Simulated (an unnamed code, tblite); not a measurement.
Cost and result up the ladder for AlCl2(CN) (AlCNCl₂) (5 atoms). Charge 0, multiplicity 1. Geometry: r2SCAN-D4/def2-SVP.

```xyz
5

Al    0.006   -0.487    0.346
Cl    0.874   -2.228   -0.379
Cl   -0.844   -0.386    2.238
C    -0.012    1.075   -0.765
N    -0.023    2.026   -1.441
```

The unnamed code on 4 threads of Arm Neoverse V1 on a shared host; xTB runs through tblite on one thread. Times are rough, summed over both states, and most runs start from the orbitals of an earlier one. PBE0-D4/def2-TZVP serves as the yardstick here, not as an exact answer. The other state is a doublet.

The xTB rows come from tblite. HOMO above LUMO, or a gap near zero within one spin, warns that the state may not be the lowest or that an electron is smeared out.

Raw xTB energies of ions are shifted by several eV.

```
                          level  functions  wall time  vertical IE (eV)  difference from PBE0-D4/def2-TZVP (eV)                                     remarks
                       GFN1-xTB         35          –             15.62                                    3.75                                           –
                       GFN2-xTB         35          –             14.91                                    3.04                                           –
               PBE-D4/def2-TZVP        173      7.7 s             11.30                                   -0.57  gap within one spin near zero (+1 doublet)
PBE0-D4/def2-TZVP (with forces)        173      8.2 s             11.87                                    0.00                                           –
            r2SCAN-D4/def2-TZVP        173       18 s             11.55                                   -0.32                                           –
```

Wall-clock times with 5 atoms in the input: PBE-D4/def2-TZVP single point in the unnamed code (2 runs), 1.2 to 6.5 s each on 4 threads; PBE0-D4/def2-TZVP single point in the unnamed code (2 runs), 2.7 to 5.5 s each on 4 threads; r2SCAN-D4/def2-TZVP single point in the unnamed code (2 runs), 3 to 15 s each on 4 threads. They ran on Arm Neoverse V1. The machines were shared with other jobs. The unnamed code was a development build.
